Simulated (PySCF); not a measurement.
Below is a simulated gas-phase Ti 2p photoelectron spectrum of (Me)3Ti-O-SiH3 (C3H12OSiTi).

Every computed line was given a Gaussian of 1.0 eV full width at half maximum and an area set by the number of equivalent atoms (split 2:1 within a doublet); the highest printed point is 100. Computed with delta-SCF UKS SCAN, pcX-2 on the ionised atom (unc-x2c-TZVPall on a metal), pcseg-1 elsewhere, spin-free X2C (PySCF).

binding energy (eV), intensity and a bar:
```
    460.6          1 
    460.8          3 #
    461.0         11 ###
    461.2         26 ########
    461.4         51 ###############
    461.6         79 ########################
    461.8         99 ##############################
    462.0        100 ##############################
    462.2         81 ########################
    462.4         52 ################
    462.6         27 ########
    462.8         11 ###
    463.0          4 #
    463.2          1 
    463.4          0 
    463.6          0 
    463.8          0 
    464.0          0 
    464.2          0 
    464.4          0 
    464.6          0 
    464.8          0 
    465.0          0 
    465.2          0 
    465.4          0 
    465.6          0 
    465.8          0 
    466.0          0 
    466.2          0 
    466.4          1 
    466.6          3 #
    466.8          8 ##
    467.0         18 #####
    467.2         31 #########
    467.4         45 #############
    467.6         51 ###############
    467.8         47 ##############
    468.0         34 ##########
    468.2         20 ######
    468.4         10 ###
    468.6          4 #
    468.8          1 
    469.0          0
```

Task: Count the maxima, the lines and the sites behind this envelope.

Result: The curve has 2 maxima (at 461.9 and 467.6 eV). Under it lie 2 lines from 1 inequivalent titanium site, drawn as a 2p3/2, 2p1/2 pair.

Task: Decompose the envelope and assign each component. Bonds: Ti1–C2, Ti1–C3, Ti1–C4, Ti1–O5, O5–Si6. Hydrogens: H7, H8, H9 on C2; H10, H11, H12 on C3; H13, H14, H15 on C4; H16, H17, H18 on Si6.

Result: 
```
position (eV)  relative area      line  atoms                   environment
       461.90           0.67  Ti 2p3/2    Ti1  titanium bonded to 3 C and O
       467.62           0.33  Ti 2p1/2    Ti1  titanium bonded to 3 C and O
```

Task: What are the centre and the root-mean-square width of the whole band?

Result: The area-weighted mean of the lines is 463.81 eV. Their own spread about it is 2.69 eV (rms) and each Gaussian has σ = 1.0/2.355 = 0.42 eV; the variances add, which gives 2.73 eV.

Shake-up satellites, vibrational structure and lifetime widths aren't simulated. Spin–orbit coupling isn't in the SCF: each 2p doublet comes from a relaxed spin-free hole plus a matrix of the shell (mean-field spin–orbit coupling and the ground-state 2p splitting), with 2p3/2 averaged over its two sublevels. 2p1/2 minus 2p3/2 (ligand field included): Ti 5.72 eV. Satellites of the metal's 2p lines aren't described. Geometry: PBE0-D3(BJ)/def2-SVP; no solvent, vibrations or thermal averaging. Metal 2p energies of this one-determinant scheme are less reliable than its 1s energies.

On an AMD EPYC 9R45 with one thread, no GPU (shared host), this took 62 s wall and 0.95 GiB of memory at its peak.
